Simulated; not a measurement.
The numbers below are computed, except where a source is named.
Fm2+, 98 electrons, occupied as [Rn] 5f9.5 6d2.5 (fractional occupations, a model configuration). Code: a radial shooting solver on a logarithmic mesh with Libxc functionals. Model: Dirac Kohn-Sham, PBE, spin-unpolarised, spherical densities, point nucleus; open shells are shared between the two j in proportion to 2j + 1.

X-ray form factor f0, the Fourier transform of the density (f0(0) = 98):

| sin(theta)/lambda (1/angstrom) | f0 (electrons) |
|---|---|
| 0.05 | 96.915 |
| 0.1 | 93.950 |
| 0.15 | 89.771 |
| 0.2 | 85.038 |
| 0.25 | 80.216 |
| 0.3 | 75.576 |
| 0.4 | 67.292 |
| 0.5 | 60.433 |
| 0.6 | 54.757 |
| 0.8 | 45.890 |
| 1 | 39.275 |
| 1.25 | 32.985 |
| 1.5 | 27.967 |
| 2 | 20.407 |

The calculation behind this took 0.25 s of wall time on one thread (processor not recorded).
